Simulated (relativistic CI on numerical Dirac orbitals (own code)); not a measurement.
**Level scheme of Cm XXXVII**

Calculated at this level of theory: Dirac-Coulomb-Breit CI, orbitals from a KLI potential per configuration, model QED (radiative potential, 1s self-energy scaled to tabulated hydrogen-like ionisation energies), unscaled Slater integrals (own radial code, finite nucleus).

CI space (outside the closed core [Ar] 3d10 4s2): 4p⁶4d¹⁰4f¹⁴, 4p⁶4d¹⁰4f¹³5s, 4p⁶4d¹⁰4f¹²5s², 4p⁶4d¹⁰4f¹³5p, 4p⁶4d¹⁰4f¹²5s5p, 4p⁶4d¹⁰4f¹³5d, 4p⁶4d¹⁰4f¹²5p², 4p⁶4d¹⁰4f¹²5s5d, 4p⁶4d⁹4f¹⁴5s, 4p⁶4d⁹4f¹³5s², 4p⁶4d¹⁰4f¹²5p5d, 4p⁶4d¹⁰4f¹³5f, 4p⁶4d⁹4f¹³5s5p, 4p⁶4d⁹4f¹⁴5p, 4p⁶4d¹⁰4f¹³6s, 4p⁶4d¹⁰4f¹²5d², 4p⁶4d¹⁰4f¹³5g, 4p⁶4d⁹4f¹³5p², 4p⁶4d¹⁰4f¹³6p, 4p⁶4d⁹4f¹³5s5d, 4p⁶4d⁸4f¹⁴5s², 4p⁶4d¹⁰4f¹³6d, 4p⁵4d¹⁰4f¹³5s², 4p⁶4d⁹4f¹⁴5d, 4p⁶4d⁹4f¹³5p5d, 4p⁶4d¹⁰4f¹³6f, 4p⁶4d⁸4f¹⁴5s5p, 4p⁵4d¹⁰4f¹⁴5s, 4p⁵4d¹⁰4f¹³5s5p, 4p⁶4d¹⁰4f¹³7s, 4p⁶4d¹⁰4f¹³7p, 4p⁶4d⁹4f¹⁴5f, 4p⁶4d⁹4f¹³5d², 4p⁶4d⁸4f¹⁴5p², 4p⁵4d¹⁰4f¹³5p², 4p⁶4d⁸4f¹⁴5s5d. Levels of other configurations are missing.

```
No.    Configuration  Term  J   E (eV)    %  Next component (%)  Landé g
  1      4p⁶4d¹⁰4f¹⁴    ¹S  0    0.000  100                             
  2    4p⁶4d¹⁰4f¹³5s   ³F°  4  207.468  100                        1.245
  3    4p⁶4d¹⁰4f¹³5s   ¹F°  3  208.396   51              49 ³F°    1.034
  4    4p⁶4d¹⁰4f¹³5s   ³F°  2  222.450  100                        0.659
  5    4p⁶4d¹⁰4f¹³5s   ³F°  3  223.254   51              49 ¹F°    1.037
  6    4p⁶4d¹⁰4f¹³5p    ³D  3  284.886   57               28 ³F    1.205
  7    4p⁶4d¹⁰4f¹³5p    ³G  4  285.575   43               34 ¹G    1.075
  8    4p⁶4d¹⁰4f¹³5p    ³G  3  300.016   75               18 ¹F    0.815
  9    4p⁶4d¹⁰4f¹³5p    ³F  2  301.378   42               33 ¹D    0.892
 10    4p⁶4d¹⁰4f¹³5p    ³G  5  384.816  100                        1.195
 11    4p⁶4d¹⁰4f¹³5p    ¹D  2  385.138   52               45 ³D    1.063
 12    4p⁶4d¹⁰4f¹³5p    ¹F  3  386.706   43               39 ³D    1.133
 13    4p⁶4d¹⁰4f¹³5p    ³F  4  388.331   72               24 ¹G    1.176
 14    4p⁶4d¹⁰4f¹³5p    ³D  1  398.138  100                        0.490
 15    4p⁶4d¹⁰4f¹³5p    ³G  4  400.579   53               42 ¹G    1.033
 16    4p⁶4d¹⁰4f¹³5p    ³F  2  401.790   56               30 ³D    0.859
 17    4p⁶4d¹⁰4f¹³5p    ³F  3  403.068   49               26 ¹F    0.990
 18   4p⁶4d¹⁰4f¹²5s²    ³H  6  424.317   94                5 ¹I    1.152
 19   4p⁶4d¹⁰4f¹²5s²    ³F  4  425.948   60               36 ¹G    1.137
 20   4p⁶4d¹⁰4f¹²5s²    ¹D  2  431.900   52               24 ³F    1.033
 21   4p⁶4d¹⁰4f¹²5s²    ³H  5  438.668   99                        1.027
 22   4p⁶4d¹⁰4f¹²5s²    ³F  4  440.632   36               36 ¹G    1.028
 23   4p⁶4d¹⁰4f¹²5s²    ³F  3  441.172   99                        1.077
 24   4p⁶4d¹⁰4f¹²5s²    ³P  0  441.523   65               34 ¹S         
 25   4p⁶4d¹⁰4f¹²5s²    ³P  2  446.555   57               42 ³F    1.142
 26   4p⁶4d¹⁰4f¹²5s²    ¹I  6  448.315   94                5 ³H    1.002
 27   4p⁶4d¹⁰4f¹²5s²    ³P  1  450.290   99                        1.495
 28   4p⁶4d¹⁰4f¹²5s²    ³H  4  454.678   67               28 ¹G    0.867
 29   4p⁶4d¹⁰4f¹²5s²    ¹D  2  460.172   46               34 ³F    0.973
 30   4p⁶4d¹⁰4f¹²5s²    ¹S  0  473.339   65               34 ³P         
 31  4p⁶4d¹⁰4f¹²5s5p   ⁵G°  6  492.693   41              20 ⁵H°    1.203
 32  4p⁶4d¹⁰4f¹²5s5p   ³G°  4  494.516   21              20 ⁵D°    1.187
 33  4p⁶4d¹⁰4f¹²5s5p   ³I°  7  498.321   44              28 ⁵H°    1.182
 34  4p⁶4d¹⁰4f¹²5s5p   ³I°  6  498.641   26              24 ³H°    1.111
 35  4p⁶4d¹⁰4f¹²5s5p   ³G°  5  498.939   37              21 ³H°    1.129
 36  4p⁶4d¹⁰4f¹²5s5p   ³G°  5  500.035   38              17 ⁵F°    1.186
 37  4p⁶4d¹⁰4f¹²5s5p   ³F°  3  500.297   25              21 ³D°    1.076
 38  4p⁶4d¹⁰4f¹²5s5p   ³F°  4  500.326   24              20 ³H°    1.097
 39  4p⁶4d¹⁰4f¹²5s5p   ³D°  2  500.573   27              27 ³F°    1.062
 40    4p⁶4d¹⁰4f¹³5d   ³P°  2  503.110   66              26 ³D°    1.359
 41    4p⁶4d¹⁰4f¹³5d   ³H°  5  505.384   50              40 ¹H°    1.029
 42  4p⁶4d¹⁰4f¹²5s5p   ³D°  1  505.740   44              18 ³P°    0.825
 43  4p⁶4d¹⁰4f¹²5s5p   ³F°  3  506.085   28              24 ³D°    1.157
 44  4p⁶4d¹⁰4f¹²5s5p   ³F°  2  506.224   26              20 ³P°    1.055
 45    4p⁶4d¹⁰4f¹³5d   ³F°  3  506.890   41              39 ³D°    1.151
```

Energies count from the lowest computed level; ° marks odd parity.

The mean weight of the leading LS term, summed over parents, in these 45 levels is 58 %, and that of the leading jj configuration (from the same eigenvectors) 98 %, so jj coupling describes them better and the LS labels are nominal.

At this charge energies of transitions that change n are usually good to better than 1 %, and those within a shell (Δn = 0) to a few per cent.

LS names give the leading component of a level, which can be under half, so a name can repeat, a term be missing and a line seem to break the LS rules.

The run behind this needed 12 s (wall time) on one thread (processor not recorded).
